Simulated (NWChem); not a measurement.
Species: C4H5FO; SMILES FC1=C[C@@H](O1)C

```xyz
11

C     -0.1166     2.0947     0.5091
C      0.0749     0.9528    -0.4480
C      1.1312    -0.0942    -0.1688
C      0.0859    -0.9148    -0.0231
F     -0.1414    -2.1670     0.2390
O     -0.9542    -0.0943    -0.2454
H     -1.0658     2.6153     0.3124
H      0.7033     2.8197     0.3922
H     -0.1142     1.7297     1.5462
H      0.0110     1.2704    -1.5016
H      2.2129    -0.1367    -0.1192
```
Atoms are numbered in this order, from 1.

Program: NWChem. All runs use the structure optimised with PBE0/def2-SVP. GIAO values for the isolated, static molecule; σ is the absolute isotropic shielding, δ = σ(reference) − σ with the isolated reference molecule computed at the same levels (13C: tetramethylsilane, 19F: trichlorofluoromethane, 1H: tetramethylsilane).

Problem. Among these, which level gives the highest value of “δ F5 (ppm)”?
A. KT2/pcSseg-1
B. PBE0/pcSseg-1
C. LDA (Slater exchange, VWN5)/pcSseg-1

Solution. B, PBE0/pcSseg-1. Values: KT2/pcSseg-1 -88.5; LDA (Slater exchange, VWN5)/pcSseg-1 -87.9; PBE0/pcSseg-1 -65.0
